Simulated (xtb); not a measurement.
C4H11O2Si, charge +1, singlet, at a GFN2-xTB geometry (a state made from the parent by changing its charge); GFN1-xTB in xtb.

xtb was given this input:
```
$ xtb mol.xyz --gfn 1 --chrg 1 --acc 30 --json

# file mol.xyz
18

C     -3.19521587    -0.60494628     0.66466912
C     -2.26550073     0.58717665     0.62155420
O     -0.93304060     0.22648913     0.25259451
Si     0.06421976    -0.90132137    -0.14547368
O      1.55503957    -0.61838436    -0.46308769
C      2.64157118     0.29690066    -0.59229645
C      2.24103165     1.71853215    -0.26381284
H     -4.18921484    -0.27219924     0.94951806
H     -3.25926711    -1.07943908    -0.31181953
H     -2.85456317    -1.33328479     1.39696161
H     -2.59858480     1.32259863    -0.11537992
H     -2.19279279     1.06831552     1.60037203
H     -0.17673049    -2.30491481    -0.28565975
H      2.99203041     0.21099676    -1.62427346
H      3.42358176    -0.06176726     0.08221631
H      3.10439330     2.36799559    -0.37555775
H      1.45964718     2.06115765    -0.93754495
H      1.88511500     1.78822288     0.76105998
```

Write the output that xtb gives for this input, abridged.


```
   ID    Z sym.   atoms
    1    6 C      1, 2, 6, 7
    2    8 O      3, 5
    3   14 Si     4
    4    1 H      8-18

           -------------------------------------------------
          |                Calculation Setup                |
           -------------------------------------------------

           -------------------------------------------------
          |                 G F N 1 - x T B                 |
           -------------------------------------------------

          ...................................................
          :                      SETUP                      :
          :.................................................:
          :  # basis functions                  56          :
          :  # atomic orbitals                  55          :
          :  # shells                           37          :
          :  # electrons                        42          :
          :  # halogen bonds                     0          :
          :  max. iterations                   250          :
          :  Hamiltonian                  GFN1-xTB          :
          :  restarted?                      false          :
          :  GBSA solvation                  false          :
          :  PC potential                    false          :
          :  electronic temp.          300.0000000     K    :
          :  accuracy                   30.0000000          :
          :  -> integral cutoff          0.2000000E+02      :
          :  -> integral neglect         0.3000000E-06      :
          :  -> SCF convergence          0.3000000E-04 Eh   :
          :  -> wf. convergence          0.6000000E-03 e    :
          :  Broyden damping             0.4000000          :
          :  net charge                          1          :
          :  unpaired electrons                  0          :
          ...................................................

 iter      E             dE          RMSdq      gap      omega  full diag
   1    -25.5799941 -0.255800E+02  0.765E+00    5.86       0.0  T
   2    -25.6243640 -0.443699E-01  0.456E+00    5.09       1.0  T
   3    -25.6147934  0.957053E-02  0.826E-01    5.23       1.0  T
   4    -25.6227253 -0.793187E-02  0.360E-01    4.55       1.0  T
   5    -25.6275493 -0.482397E-02  0.790E-02    4.89       1.0  T
   6    -25.6276122 -0.629175E-04  0.385E-02    4.86       1.0  T
   7    -25.6276542 -0.420317E-04  0.147E-02    4.89       1.6  T
   8    -25.6276622 -0.795278E-05  0.153E-03    4.88      15.5  T
   9    -25.6276623 -0.577411E-07  0.402E-04    4.88      58.6  T

   *** convergence criteria satisfied after 9 iterations ***

         :::::::::::::::::::::::::::::::::::::::::::::::::::::
         ::                     SUMMARY                     ::
         :::::::::::::::::::::::::::::::::::::::::::::::::::::
         :: total energy             -25.356606281745 Eh    ::
         :: gradient norm              0.033967527677 Eh/a0 ::
         :: HOMO-LUMO gap              4.881471886420 eV    ::
         ::.................................................::
         :: SCC energy               -25.627662253178 Eh    ::
         :: -> electrostatic           0.119173543189 Eh    ::
         :: repulsion energy           0.277515705438 Eh    ::
         :: dispersion energy         -0.006459734005 Eh    ::
         :: halogen bond corr.         0.000000000000 Eh    ::
         :: add. restraining           0.000000000000 Eh    ::
         :: total charge               1.000000000000 e     ::
         :::::::::::::::::::::::::::::::::::::::::::::::::::::

           -------------------------------------------------
          |                Property Printout                |
           -------------------------------------------------

    * Orbital Energies and Occupations

         #    Occupation            Energy/Eh            Energy/eV
      -------------------------------------------------------------
[...]
        24                         -0.3012595              -8.1977
        25                         -0.2705574              -7.3622
        26                         -0.2643348              -7.1929
        27                         -0.2595519              -7.0628
        28                         -0.2535035              -6.8982
        29                         -0.2337934              -6.3618
        30                         -0.2299394              -6.2570
        31                         -0.2277481              -6.1973
        32                         -0.2090107              -5.6875
       ...                                ...                  ...
        55                          1.5518775              42.2287
      -------------------------------------------------------------
                  HL-Gap            0.1793908 Eh            4.8815 eV
             Fermi-level           -0.5372649 Eh          -14.6197 eV

  Mulliken/CM5 charges         n(s)   n(p)   n(d)
     1C    -0.10724 -0.25581   1.018  3.090  0.000
     2C     0.19837  0.11726   1.006  2.796  0.000
     3O    -0.31659 -0.37384   1.621  4.696  0.000
     4Si    0.70369  0.60366   1.099  1.210  0.986
     5O    -0.31014 -0.36862   1.620  4.690  0.000
     6C     0.20122  0.12030   1.005  2.794  0.000
     7C    -0.10435 -0.25287   1.016  3.088  0.000
     8H     0.07293  0.12527   0.927  0.000  0.000
     9H     0.05531  0.10976   0.945  0.000  0.000
    10H     0.05518  0.10964   0.945  0.000  0.000
    11H     0.06458  0.12787   0.935  0.000  0.000
    12H     0.06452  0.12781   0.935  0.000  0.000
    13H     0.11272  0.21059   0.887  0.000  0.000
    14H     0.06355  0.12690   0.936  0.000  0.000
    15H     0.06361  0.12697   0.936  0.000  0.000
    16H     0.06827  0.12062   0.932  0.000  0.000
    17H     0.05715  0.11222   0.943  0.000  0.000
    18H     0.05722  0.11226   0.943  0.000  0.000

Wiberg/Mayer (AO) data.
largest (>0.10) Wiberg bond orders for each atom

 ---------------------------------------------------------------------------
     #   Z sym  total        # sym  WBO       # sym  WBO       # sym  WBO
 ---------------------------------------------------------------------------
     1   6 C    3.990 --     2 C    1.020     9 H    0.980    10 H    0.980
                             8 H    0.978
     2   6 C    3.838 --     1 C    1.020    12 H    0.973    11 H    0.973
                             3 O    0.828
     3   8 O    2.540 --     4 Si   1.642     2 C    0.828
     4  14 Si   4.368 --     5 O    1.654     3 O    1.642    13 H    0.913
     5   8 O    2.552 --     4 Si   1.654     6 C    0.825
     6   6 C    3.835 --     7 C    1.019    14 H    0.972    15 H    0.972
                             5 O    0.825
     7   6 C    3.990 --     6 C    1.019    17 H    0.981    18 H    0.981
                            16 H    0.979
     8   1 H    0.995 --     1 C    0.978
     9   1 H    0.998 --     1 C    0.980
    10   1 H    0.998 --     1 C    0.980
    11   1 H    1.003 --     2 C    0.973
    12   1 H    1.003 --     2 C    0.973
    13   1 H    0.983 --     4 Si   0.913
    14   1 H    1.003 --     6 C    0.972
    15   1 H    1.003 --     6 C    0.972
    16   1 H    0.996 --     7 C    0.979
    17   1 H    0.997 --     7 C    0.981
    18   1 H    0.997 --     7 C    0.981
 ---------------------------------------------------------------------------

Topologies differ in total number of bonds
Writing topology from bond orders to xtbtopo.mol

 dipole moment from electron density (au)
     X       Y       Z
  -0.2987  -0.8258  -0.0484  total (Debye):    2.235

           -------------------------------------------------
          | TOTAL ENERGY              -25.356606281745 Eh   |
          | GRADIENT NORM               0.033967527677 Eh/α |
          | HOMO-LUMO GAP               4.881471886420 eV   |
           -------------------------------------------------

normal termination of xtb
```
